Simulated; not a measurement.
Born–Oppenheimer molecular dynamics of ClH$_{3}$Sn (5 atoms, charge 0, multiplicity 1). It starts at the highest image of a converged band, a first-order saddle point between two minima.

All numbers below come from RKS revPBE-D4/def2-mTZVP.

```json
{
 "ensemble": "NVE (velocity Verlet)",
 "time step": "0.5 fs",
 "steps asked": "200",
 "starting velocities drawn for": "100 K",
 "seed": "11771"
}
```

First frame:

```xyz
5
Properties=species:S:1:pos:R:3
Sn -0.374 0.000 0.395
H 1.010 0.000 1.613
Cl 2.386 0.000 0.579
H -0.615 1.378 -0.659
H -0.615 -1.378 -0.659
```

(1) What does the run give?

(2) What happens to the structure?

(3) How do temperature and energy run in time?

Answers

(1) All steps were run.

| Property | Result |
| --- | --- |
| steps done | 200 |
| time covered | 100 fs |
| mean temperature over the second half | 2343 K |
| spread of the potential energy over the second half | 50.6 meV per atom |
| mean potential energy of the second half above the start | -174.0 meV per atom |

The conserved energy stayed within 0.13 meV per atom of its start (net change -0.01 meV per atom), so the integration is sound. The kinetic energy rose, since the run started high on the potential surface and went downhill. A run of 0.1 ps of so small a system gives no equilibrium averages. The orbitals stay closed-shell, which can raise the energy where a bond breaks towards radicals; this wasn't checked here.

(2) Between its relaxed ends the band would form H2–Cl3 and break Sn1–H2, Sn1–Cl3. These pairs go: H2–Cl3 1.72 → 3.13 Å, Sn1–H2 1.84 → 1.79 Å, Sn1–Cl3 2.77 → 2.48 Å. In the last frame they stand as before the step (other bonds may differ from the relaxed reactants and products). It ends as one piece, ClH3Sn. Pairs count as bonded within 1.25 times the sum of covalent radii (0.12 Å more for H–H). Another seed would give other details.

(3) 
| time (fs) | T (K) | potential energy less start (eV) | conserved less start (meV/atom) |
| --- | --- | --- | --- |
| 0 | 100 | 0.000 | 0.00 |
| 3 | 64 | 0.014 | 0.02 |
| 6 | 47 | 0.021 | 0.02 |
| 9 | 71 | 0.011 | 0.01 |
| 12 | 71 | 0.011 | 0.02 |
| 15 | 139 | -0.015 | 0.03 |
| 18 | 353 | -0.098 | 0.03 |
| 21 | 711 | -0.237 | 0.05 |
| 24 | 1352 | -0.485 | 0.04 |
| 27 | 2265 | -0.840 | -0.05 |
| 30 | 2996 | -1.124 | -0.11 |
| 33 | 3238 | -1.217 | -0.11 |
| 36 | 3025 | -1.135 | -0.09 |
| 39 | 2558 | -0.953 | -0.03 |
| 42 | 2160 | -0.799 | 0.00 |
| 45 | 2027 | -0.747 | -0.01 |
| 48 | 2107 | -0.778 | 0.00 |
| 51 | 2429 | -0.903 | -0.01 |
| 54 | 2869 | -1.074 | -0.09 |
| 57 | 2960 | -1.110 | -0.12 |
| 60 | 2532 | -0.944 | -0.06 |
| 63 | 1963 | -0.722 | 0.00 |
| 66 | 1714 | -0.626 | 0.03 |
| 69 | 1974 | -0.727 | 0.01 |
| 72 | 2540 | -0.947 | -0.06 |
| 75 | 3008 | -1.128 | -0.08 |
| 78 | 3249 | -1.222 | -0.07 |
| 81 | 3288 | -1.237 | -0.09 |
| 84 | 2983 | -1.118 | -0.09 |
| 87 | 2319 | -0.861 | -0.03 |
| 90 | 1663 | -0.606 | 0.00 |
| 93 | 1237 | -0.441 | 0.03 |
| 96 | 1241 | -0.442 | 0.06 |
| 99 | 1821 | -0.667 | 0.02 |

Time of the run: 3.9 min on 1 thread of Arm Neoverse V2 (shared host), peak memory 0.11 GiB.
